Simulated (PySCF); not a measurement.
Calculated NMR data

- PBE0/pcSseg-1 with gauge-including orbitals
- coordinates at the GFN2-xTB level
- run in PySCF 2.14.0 with density-fitted response routines
- averaged over atoms made equivalent by symmetry, fast rotation or ring inversion, one computed conformer, no solvent model, relativity neglected

δ = σ(ref) − σ, references computed at the same level: 1H (σref 31.72) and 13C (σref 186.93) against TMS. Splittings of carbon signals by F and P are missing where no couplings were computed. Where no couplings were computed, multiplicities follow the n + 1 count of equivalent neighbours, and m marks all less simple cases (inequivalent or close neighbours, rings, F or P nearby). Acid and N–H amide carbonyl carbons lie up to 10 ppm further downfield in solution (hydrogen bonding). Shifts are as computed. Against solution values, carbons near 30 ppm lie about +3 ppm off and those near 130 ppm about +5 ppm; carbons on Cl a further +6 ppm. Of 1211 compounds with measured shifts, 218 miss one by over three times the rms of a fit or turn the order of signals round; such compounds aren't used in these exercises. Carbons bonded to Cl come out too deshielded. OH and NH positions are gas-phase values without hydrogen bonding to other molecules.

**1.** SMILES CC(=C)C(=C)CC, C$_{7}$H$_{12}$. 1H NMR (500 MHz, computed): δ 5.42 (m, 1H), 5.38 (m, 1H), 5.36 (m, 1H), 5.25 (m, 1H), 2.44 (q, 2H), 2.03 (s, 3H), 1.16 (t, 3H). 13C{1H} NMR (computed): δ 157.9 (C), 148.0 (C), 119.9 (CH2), 119.2 (CH2), 33.0 (CH2), 24.4 (CH3), 18.9 (CH3).

**2.** SMILES C=C(Cl)O/C=C\C(=O)O, C$_{5}$H$_{5}$ClO$_{3}$. 1H NMR (500 MHz, computed): δ 7.47 (d, 1H), 5.78 (br s, 1H), 5.36 (br s, 1H), 5.33 (d, 1H), 4.90 (br s, 1H). 13C{1H} NMR (computed): δ 167.9 (C), 156.9 (CH), 155.3 (C), 103.0 (CH), 100.4 (CH2).

**3.** `c1c(/P=P/CC#C)coc1`, C$_{7}$H$_{6}$OP$_{2}$. 1H NMR (500 MHz, computed): δ 8.52 (m, 1H), 7.68 (m, 1H), 7.04 (m, 1H), 3.81 (m, 2H), 2.65 (t, 1H). 13C{1H} NMR (computed): δ 149.2, 142.9, 132.9, 122.8, 89.7, 84.0, 27.9.

Timing: 3 timed runs behind this (PBE0/pcSseg-1 NMR shielding; inputs of 14 to 19 atoms) took 19 to 44 s of wall time each, on one thread of Arm Neoverse N1 or Arm Neoverse V2 (where recorded). Some hosts were shared, so the times are rough.
